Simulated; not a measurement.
Values are calculated unless marked as measured or tabulated.
Problem. No80+, 22 electrons, occupied as [Ar] 3d4 (the NIST ground configuration). Code: a radial shooting solver on a logarithmic mesh with Libxc functionals. Model: non-relativistic Kohn-Sham, TPSS, spin-polarised, spherical densities, point nucleus; open shells are filled with parallel spins first (spin-orbit coupling, left out, can overturn this in heavy ions); meta-GGA in the generalised Kohn-Sham scheme; relativity is left out, which matters for an element this heavy. Some entries of the table are withheld. Estimate them.

orbital  occ.  eigenvalue (hartree)  <r^2> (bohr^2)
1s up       1             -4819.509       0.0002929
1s down     1             -4819.507       0.0002929
2s up       1             -1046.961        0.004402
2s down     1             -1045.732        0.004396
2p up       3             -1025.165             (1)
2p down     3             -1024.269             (2)
3s up       1             -421.6612         0.02389
3s down     1             -420.6032         0.02396
3p up       3                   (3)         0.02145
3p down     3                   (4)         0.02153
3d up       4             -396.9038             (5)
3d down     0             -395.1992             (6)

Solution. 
(1) 2p up <r^2> (bohr^2): 0.003221
(2) 2p down <r^2> (bohr^2): 0.003216
(3) 3p up eigenvalue (hartree): -412.3557
(4) 3p down eigenvalue (hartree): -411.1231
(5) 3d up <r^2> (bohr^2): 0.01573
(6) 3d down <r^2> (bohr^2): 0.01581

Time and hardware: the run behind this needed 0.13 s (wall time) on one thread (processor not recorded).
